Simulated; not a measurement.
Q: Valence configurations of Pu (all share [Rn]). Method: scalar-relativistic Kohn-Sham, BLYP, spin-unpolarised, spherical densities, point nucleus; computed with a radial shooting solver on a logarithmic mesh with Libxc functionals. Order these by energy: 5f6 6d1 7s1; 5f5.5 7s2 7p0.5; 5f5 6d1 7s1 7p1; 5f6 6d2; 5f6 6d1 7p1; 5f6 7s2; 5f5 6d1 7s2; 5f4 7s2 7p2; 5f5 7s2 7p1.

A: From the lowest, in eV above it: 5f6 7s2 0.000; 5f5.5 7s2 7p0.5 1.008; 5f5 6d1 7s2 1.724; 5f6 6d1 7s1 2.589; 5f5 7s2 7p1 3.220; 5f5 6d1 7s1 7p1 5.108; 5f6 6d2 5.225; 5f6 6d1 7p1 5.495; 5f4 7s2 7p2 11.643. NIST lists [Rn] 5f6 7s2 as the ground configuration; this level of theory agrees among the configurations tried. The energies are those of spherical spin-averaged densities, not of single terms. No valid solution was reached for [Rn] 5f7 7s1.

Cost: 10 timed runs behind this (1 unconverged or failed) lasted 0.15 to 1.6 s of wall time each (median 0.17 s), on one thread (processor not recorded).
